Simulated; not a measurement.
Computed with an electronic-structure code on PBE0-D4/def2-TZVP structures; ΔE is electronic, products minus reactants. CCSD(T)/CBS adds triple-zeta CCSD(T) − MP2 to the extrapolated MP2 energy (def2 sets, frozen cores). DFT in def2-TZVPP. def2 core potentials past Kr. For Zr outer-core shells are correlated without core-valence functions, which leaves a few kJ/mol of doubt a bond. Each species was taken in one conformer, which may not be the lowest.

`[CH3][Zr]([OH])([OH])[OH]` + `FCS` → `[OH][Zr]([OH])([OH])[SH]` + `CCF`  (formal exchange of groups at a Zr–C bond)

```
             level  ΔE (kJ/mol)  difference from CCSD(T)/CBS
         revPBE-D4       -146.8                          7.2
         r2SCAN-D4       -155.8                         -1.8
        r2SCAN0-D4       -159.2                         -5.2
          BHLYP-D4       -161.9                         -7.9
           ωB97X-V       -154.4                         -0.4
RPA@PBE/def2-TZVPP       -153.7                          0.3
       HF/def2-SVP       -183.4                        -29.4
      MP2/def2-SVP       -172.1                        -18.1
   CCSD/def2-TZVPP       -157.5                         -3.5
     MP2/CBS(def2)       -157.0                         -3.0
       CCSD(T)/CBS       -154.0                            0
```

Largest T1 diagnostic among the species: 0.017.

From BLYP to BHLYP (50 % exact exchange), in def2-TZVPP and without D4, ΔE moves by −13.3 kJ/mol. In def2-TZVPP, CCSD(T) changes the Hartree–Fock value by +12.8 kJ/mol (the triples alone add +0.2 kJ/mol) and MP2 changes it by +9.8 kJ/mol. At CCSD(T), def2-SVP lies −15.4 kJ/mol from the extrapolated value and def2-TZVPP −3.3 kJ/mol.

CCSD(T)/CBS has its own doubt, a few kJ/mol and more with outer-core shells, so smaller differences from it don't rank the levels.

Wall times of runs on species here (6 to 11 atoms): revPBE-D4/def2-TZVPP single point (4 runs), 1.1 to 2.5 s each; PBE0-D4/def2-TZVPP single point (4 runs), 1.4 to 3.5 s each; r2SCAN0-D4/def2-TZVPP single point (4 runs), 2.4 to 6 s each; CCSD(T)/def2-SVP single point (4 runs), 0.75 to 16 s each; PBE0-D4/def2-TZVP relaxation (4 runs), 9.5 s to 2.1 min each; CCSD(T)/def2-TZVPP single point (4 runs), 9.5 s to 6.6 min each. They ran on 2 to 4 threads of Arm Neoverse V1 (where recorded). Some hosts were shared with other jobs. The program was a development build.
